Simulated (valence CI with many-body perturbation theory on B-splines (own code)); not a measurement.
Level structure of Cf34+

Calculated by relativistic CI+MBPT: four valence electrons over a frozen Dirac-Fock core [Kr] 4d10 4f14, a basis of 11 s, 11 p, 9 d, 7 f, 5 g, 2 h, 1 i functions for each j, with the one-electron correlation potential Σ1, the two-electron term Σ2, the three-electron term Σ3, Breit, model QED; selected CI, second order for the rest (own B-spline code, finite nucleus).

No measured spectrum was set against this ion. As an estimate, large intervals hold to a few tenths of a per cent, small ones and those within an open d or f shell to about a per cent. The list stops below the first excitations out of the core.

Levels 1 to 7 of 7, with energies above the lowest level, (5s^2 5p1/2^2) J=0. "Leading %" is the weight of the configuration and term that name the level; weights of strongly mixed levels are sums over their largest components and can fall short. In the jj column 3d3/2^4 stands for four electrons in 3d with j = 3/2. Lifetimes count E1, E2, E3, M1 and M2 decay at the calculated energies, and are blank where another channel may lead or the interval is too uncertain; long ones can be off by a factor of two.

```json
{"No.": "1", "Configuration": "5s²5p²", "Term": "³P", "J": "0", "E (eV)": "0.00", "Leading %": "69", "Lifetime": "", "g": "", "Second component": "31 % 5s²5p² ¹S", "Leading jj": "5s^2 5p1/2^2 (100 %)"}
{"No.": "2", "Configuration": "5s²5p²", "Term": "³P", "J": "1", "E (eV)": "104.59", "Leading %": "100", "Lifetime": "145 ns", "g": "1.498", "Second component": "", "Leading jj": "5s^2 5p1/2 5p3/2 (100 %)"}
{"No.": "3", "Configuration": "5s²5p²", "Term": "¹D", "J": "2", "E (eV)": "107.48", "Leading %": "64", "Lifetime": "908 ns", "g": "1.173", "Second component": "35 % 5s²5p² ³P", "Leading jj": "5s^2 5p1/2 5p3/2 (100 %)"}
{"No.": "4", "Configuration": "5s5p³", "Term": "³P°", "J": "2", "E (eV)": "183.88", "Leading %": "47", "Lifetime": "38.6 ps", "g": "1.539", "Second component": "28 % 5s5p³ ⁵S°", "Leading jj": "5s 5p1/2^2 5p3/2 (98 %)"}
{"No.": "5", "Configuration": "5s5p³", "Term": "³D°", "J": "1", "E (eV)": "193.49", "Leading %": "33", "Lifetime": "1.61 ps", "g": "1.106", "Second component": "28 % 5s5p³ ¹P°", "Leading jj": "5s 5p1/2^2 5p3/2 (96 %)"}
{"No.": "6", "Configuration": "5s²5p²", "Term": "³P", "J": "2", "E (eV)": "214.39", "Leading %": "64", "Lifetime": "49.3 ns", "g": "1.322", "Second component": "35 % 5s²5p² ¹D", "Leading jj": "5s^2 5p3/2^2 (99 %)"}
{"No.": "7", "Configuration": "5s²5p²", "Term": "¹S", "J": "0", "E (eV)": "220.72", "Leading %": "68", "Lifetime": "44.5 ns", "g": "", "Second component": "31 % 5s²5p² ³P", "Leading jj": "5s^2 5p3/2^2 (99 %)"}
```

The ionisation energy to 5s²5p ²P°1/2 of the next ion comes out as 1260.6 eV (NIST: 1250 ± 60 eV (theoretical)). All 7 levels together are meant to be complete up to 226.48 eV.

The calculation behind this needed 87 s on one thread of Arm Neoverse V2. The host was shared with other jobs.
